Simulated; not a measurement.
Values are calculated unless marked as measured or tabulated.
Species: the praseodymium ion Pr4+. Configuration: [Xe] 4f1.

Code: a radial shooting solver on a logarithmic mesh with Libxc functionals. Model: Dirac Kohn-Sham, BLYP, spin-unpolarised, spherical densities, finite nucleus; open shells are shared between the two j in proportion to 2j + 1; Fermi nuclear charge, rms radius 4.8919 fm.

Energy parts (hartree):
| part | energy |
|---|---|
| total | -9240.0906 |
| kinetic | 9938.8097 |
| electron-nucleus | -22444.6977 |
| Hartree | 3481.4790 |
| exchange-correlation | -215.6816 |

Orbitals (lengths in bohr, moments of r in powers of bohr; <r^-3> diverges for s and p1/2; r(90%) holds 90 % of the orbital's charge):
orbital      occ.  eigenvalue (hartree)  r(90%)  <r^-3>      <r^4>
1s1/2           2             -1537.213  0.0435       -  1.645e-06
2s1/2           2             -248.7869   0.159       -  0.0002691
2p1/2           2             -235.2506   0.142       -  0.0001688
2p3/2           4             -217.5258   0.150    7511  0.0002122
3s1/2           2             -55.21320   0.400       -    0.01088
3p1/2           2             -49.45325   0.393       -    0.01008
3p3/2           4             -45.94376   0.411    1529    0.01198
3d3/2           4             -35.88169   0.384   251.7   0.009077
3d5/2           6             -35.12572   0.389   228.1   0.009577
4s1/2           2             -12.47370   0.890       -     0.2725
4p1/2           2             -10.31123   0.925       -     0.3162
4p3/2           4              -9.54283   0.964   335.9     0.3732
4d3/2           4              -5.98195    1.07   46.50     0.5534
4d5/2           6              -5.84507    1.08   41.74     0.5829
4f5/2    0.428571              -1.78540    1.54   5.611      2.568
4f7/2    0.571429              -1.76878    1.55   5.470      2.646
5s1/2           2              -2.96490    2.04       -      7.472
5p1/2           2              -2.33438    2.25       -      11.16
5p3/2           4              -2.20542    2.35   56.31      13.15
5d3/2           0              -1.32260    3.08   5.444      37.58
5d5/2           0              -1.30672    3.11   4.892      39.27
6s1/2           0              -1.11206    4.26       -      146.3
6p1/2           0              -0.92624    4.75       -      224.7
6p3/2           0              -0.89557    4.89   13.65      252.2

The highest occupied level is 4f7/2 at -48.131 eV. For comparison, the ionisation energy in NIST's Atomic Spectra Database is 57.53 eV (semi-empirical). In exact Kohn-Sham theory the highest level is minus the ionisation energy, but local and semilocal functionals leave it too shallow, through self-interaction and a potential that decays too fast; potentials with the right tail come closer. Summed over all electrons, <r^2> = 34.37 bohr^2, which gives a Langevin (diamagnetic) susceptibility term of -27.2 x 10^-6 cm^3/mol. The density falls to 0.001 e/bohr^3 at r = 3.28 bohr. The electron density at the nucleus is 4.171e+05 e/bohr^3.

Beside tabulated values, note that spin-unpolarised runs miss the spin-polarisation part of the exchange energy of open shells.

Time and hardware: the calculation behind this needed 0.15 s of wall time on one thread (processor not recorded).
